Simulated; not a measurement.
Computed with an electronic-structure code on PBE0-D4/def2-TZVP structures; ΔE is electronic, products minus reactants. CCSD(T)/CBS adds triple-zeta CCSD(T) − MP2 to the extrapolated MP2 energy (def2 sets, frozen cores). This one scheme is used for every species. Functionals use def2-TZVPP. For Ti outer-core shells are correlated without core-valence functions, which leaves a few kJ/mol of doubt a bond. Scalar relativity is left out up to krypton. One conformer a species, not always the lowest.

Consider the ligand exchange at a Ti–O bond: `[OH][Ti-]1([F])([F])[O]C=CC=[O+]1` + H–F → `[OH][Ti]([F])([F])[F]` + `O=C/C=C\O`.

| level | ΔE (kJ/mol) |
| --- | --- |
| B97M-V | -3.9 |
| LC-ωPBE | -27.8 |

Problem. What does CCSD(T)/CBS give? (Estimate.)

Solution. The program gave: +11.7 kJ/mol. The listed levels differ from it by -15.6, -39.5 kJ/mol.

Largest T1 diagnostic among the species: 0.023, so the coupled-cluster value is less sure than usual.

Leaving LDA and LC-ωPBE aside and taking each functional with its dispersion term where it has one, the values, not all of them listed here, spread over 28.3 kJ/mol, from PBE-D4 to BHLYP-D4. LDA lies +14.6 kJ/mol from PBE without D4. From BLYP to BHLYP (50 % exact exchange), in def2-TZVPP and without D4, ΔE moves by +26.6 kJ/mol.

CCSD(T)/CBS has its own doubt, a few kJ/mol and more with outer-core shells, so smaller differences from it don't rank the levels.

Wall-clock times of runs on species here: PBE0-D4/def2-TZVP vibrational analysis (4 runs), 1.2 s to 1.7 min each. They ran on 2 to 4 threads of AMD EPYC 7R13 or Arm Neoverse V2 (where recorded), plus one NVIDIA H100 GPU for one of the runs. Some shared hosts and GPUs; development build.
